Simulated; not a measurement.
Reaction (substitution at a C–Ge bond): `N#[C][Ge]([Cl])([Cl])[C]#N` + CH₃SH → `CSC#N` + `N#[C][GeH]([Cl])[Cl]`

Isolated molecules relaxed with PBE0-D4/def2-TZVP; ΔE leaves out vibrations. CCSD(T)/CBS is the MP2 limit (def2-TZVPP, def2-QZVPP) plus CCSD(T) − MP2 in def2-TZVPP, frozen cores. This one scheme is used for every species. Functionals use def2-TZVPP. For Ge outer-core shells are correlated without core-valence functions, which leaves a few kJ/mol of doubt a bond. Scalar relativity is left out up to krypton.

`N#[C][Ge]([Cl])([Cl])[C]#N`:

Cartesian coordinates in Å:
```
N 1.672 -1.695 -1.478
C 1.067 -0.882 -0.932
Ge 0.077 0.476 -0.038
Cl -0.844 1.716 -1.470
Cl 1.375 1.572 1.207
C -1.266 -0.349 1.031
N -2.080 -0.838 1.680
```

CH₃SH:

```xyz
6

C    -0.001   -0.123   -0.476
S    -0.737    0.457    1.068
H     0.790    0.544   -0.817
H    -0.802   -0.119   -1.214
H     0.378   -1.140   -0.381
H     0.372    0.381    1.820
```

`CSC#N`:

Cartesian coordinates in Å:
```
C 0.208 0.798 0.501
S 0.102 -0.993 0.738
C -0.352 -1.450 -0.813
N -0.665 -1.795 -1.871
H 0.966 1.039 -0.241
H 0.502 1.199 1.471
H -0.761 1.202 0.215
```

`N#[C][GeH]([Cl])[Cl]`:

```xyz
6

N     1.948    1.611    0.229
C     1.072    0.868    0.157
Ge   -0.374   -0.385    0.077
Cl   -0.051   -1.600   -1.632
Cl   -2.157    0.738   -0.173
H    -0.439   -1.232    1.341
```

CCSD(T)/CBS gives +18.0 kJ/mol.

(1) Another level gave +2.9 kJ/mol. Which?
A. r2SCAN/def2-TZVPP
B. HF/def2-TZVPP
C. CAM-B3LYP/def2-TZVPP
D. ωB97M-V/def2-TZVPP

(2) What do rigid-rotor, harmonic-oscillator terms from PBE0-D4/def2-TZVP frequencies (298.15 K, 1 bar) make of the CCSD(T)/CBS value? (Estimate.)

Largest T1 diagnostic among the species: 0.013.

## Answers

(1) A. r2SCAN 2.9, CAM-B3LYP 9.5, ωB97M-V 14.6, HF/def2-TZVPP 21.1 kJ/mol.

(2) The program gave: ΔZPE = +1.6 kJ/mol, ΔH = +17.3 kJ/mol, ΔS = 3 J/(mol·K), ΔG = +16.4 kJ/mol.

From PBE to PBE0 (25 % exact exchange), in def2-TZVPP and without D4, ΔE moves by +5.3 kJ/mol. Leaving LDA and LC-ωPBE aside and taking each functional with its dispersion term where it has one, the values, not all of them listed here, spread over 14.7 kJ/mol, from PBE-D4 to ωB97M-V. LDA lies −6.6 kJ/mol from PBE without D4. At CCSD(T), def2-SVP lies +6.8 kJ/mol from the extrapolated value and def2-TZVPP +6.3 kJ/mol.

CCSD(T)/CBS has its own doubt, a few kJ/mol and more with outer-core shells, so smaller differences from it don't rank the levels.

Wall-clock times of runs on species here (6 to 7 atoms): PBE-D4/def2-TZVPP single point (4 runs), 0.4 to 2.9 s each on 2 to 4 threads; CCSD(T)/def2-SVP single point (4 runs), 0.2 to 12 s each on 2 to 4 threads; B97M-V/def2-TZVPP single point (4 runs), 0.9 to 8.5 s each on 2 to 4 threads; MP2/def2-QZVPP single point (3 runs), 6 to 25 s each on 2 to 4 threads; CCSD(T)/def2-QZVPP single point, 14 s on 4 threads; PBE0-D4/def2-TZVP vibrational analysis (4 runs), 7.5 s to 3 min each on 2 to 4 threads. They ran on various AMD EPYC, Arm Neoverse and Intel Xeon processors. The hosts were shared, so the times are rough. The program was a development build.
